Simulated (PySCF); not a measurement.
# Two-component Hartree-Fock for Th⁸⁸⁺ (thorium, charge +88)

Start: 1s2. Calculated with PySCF 2.14 in an even-tempered Gaussian basis (15 s from 39 bohr⁻², ratio 2.6; 13 p from 51 bohr⁻², ratio 2.6; 6 d from 52 bohr⁻², ratio 2.8; 3 f from 2200 bohr⁻², ratio 2.8): generalised Hartree-Fock with the X2C-1e Hamiltonian and a Gaussian nucleus; spin-orbit coupling (SO) screened by Boettger's factors.

```tsv
spinor shell	electrons	ε, screened SO (eV)	weight of nominal j (screened SO)	rms radius, screened SO (bohr)
1s1/2	2	-123472.1	1.000	0.0157
```

```json
{"quantity": "E (hartree)", "screened SO": "-9149.37112"}
{"quantity": "M_J", "screened SO": "0"}
{"quantity": "⟨J²⟩", "screened SO": "0.000"}
{"quantity": "⟨L²⟩", "screened SO": "0.000"}
{"quantity": "⟨S²⟩", "screened SO": "0.000"}
```

Breit and QED terms are absent; they matter most for the inner s and p1/2 levels.

Densities and radii are taken from the X2C orbitals without a picture-change correction, which distorts them close to the nucleus.
